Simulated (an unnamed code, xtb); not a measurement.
## CH5MoNO3: which of two structures lies lower

Structure a is a singlet given by its coordinates and structure b is a singlet given by its coordinates. Both are isolated molecules in the gas phase, relaxed with PBE0-D4/def2-SVP.

a (Å):

```xyz
11

C    -1.6954   -0.2963   -0.0613
Mo    0.7694    1.0292    1.2223
N     1.0250    2.9211    1.4677
O    -0.8690    0.7233    0.4122
O     1.9983    0.4316    0.2455
O     0.8047    0.2722    2.7214
H    -1.9789   -0.9854    0.7526
H    -1.1944   -0.8742   -0.8568
H    -2.6133    0.1487   -0.4779
H     0.8391    3.4046    2.3424
H     1.5656    3.5023    0.8327
```

Close contacts (Å): C1–O4 1.40, Mo2–N3 1.92, Mo2–O4 1.85, Mo2–O5 1.68, Mo2–O6 1.68, C1–H7 1.10, C1–H8 1.10, C1–H9 1.10, Mo2–H10 2.63, Mo2–H11 2.63, N3–H10 1.02, N3–H11 1.02.

b (Å):

```xyz
11

C    -0.4526    0.2185   -1.9993
Mo    0.2744    0.5410    0.9413
N     0.5178   -1.1584    1.8109
O     0.4008    0.3596   -0.9014
O    -1.2638    1.1001    1.3219
O     1.4741    1.5873    1.4776
H    -0.5200   -0.8419   -2.2961
H    -0.0508    0.7919   -2.8503
H    -1.4682    0.5871   -1.7725
H    -0.2474   -1.7677    2.0863
H     1.4011   -1.4743    2.2020
```

Close contacts (Å): C1–O4 1.40, Mo2–N3 1.92, Mo2–O4 1.86, Mo2–O5 1.68, Mo2–O6 1.68, C1–H7 1.10, C1–H8 1.10, C1–H9 1.10, Mo2–H10 2.63, Mo2–H11 2.63, N3–H10 1.02, N3–H11 1.02.

Problem. Estimate E(b) − E(a) at the level CCSD(T)/def2-SVP + ΔMP2/def2-TZVPP.

Solution. CCSD(T)/def2-SVP + ΔMP2/def2-TZVPP gives E(b) − E(a) = −0.46 kcal/mol, slightly favouring structure b, which is too small a margin to settle the true order.

How the difference moves with the method:

```csv
level,geometry,E(b) − E(a) (kcal/mol),departure from the last row (kcal/mol),"job, with rough time for the two"
PBE0-D4/def2-SVP,PBE0-D4/def2-SVP,−0.22,+0.23,"optimisation, 78 s"
HF/def2-SVP,PBE0-D4/def2-SVP,+0.19,+0.65,part of the CCSD(T) run
MP2/def2-SVP,PBE0-D4/def2-SVP,−0.37,+0.08,part of the CCSD(T) run
CCSD(T)/def2-SVP,PBE0-D4/def2-SVP,−0.37,+0.09,single point
CCSD(T)/def2-SVP + ΔMP2/def2-TZVPP,PBE0-D4/def2-SVP,−0.46,,"single point, 1.9 min"
```

The largest departure from CCSD(T)/def2-SVP + ΔMP2/def2-TZVPP is that of HF/def2-SVP, 0.65 kcal/mol. Levels run at GFN2-xTB geometries aren't shown. The last row adds to CCSD(T) the change of the MP2 difference between the two basis sets, here −0.09 kcal/mol.

With thermal terms from frequencies at re-optimised GFN2-xTB minima (ideal gas, soft modes damped towards free rotors, one conformer each, 298.15 K, 1 atm): the zero-point term adds 0.00 kcal/mol; ΔH is −0.46 and ΔG −0.44 kcal/mol.

The T1 diagnostic of structures a and b is large, so the coupled-cluster value is less sure. The correlated steps freeze 5 core orbitals. Atoms past krypton carry core potentials in the def2 sets and no spin–orbit term is included. Programs: unnamed code, xtb 6.7.1; the last row on 2 threads of Arm Neoverse V2 on a shared host.

Wall time of the runs with 11 atoms in the input: unnamed code (9 runs), 0.52 to 63 s each. They ran on 2 threads of Arm Neoverse V2. The machines were shared, and the unnamed code was a development build.
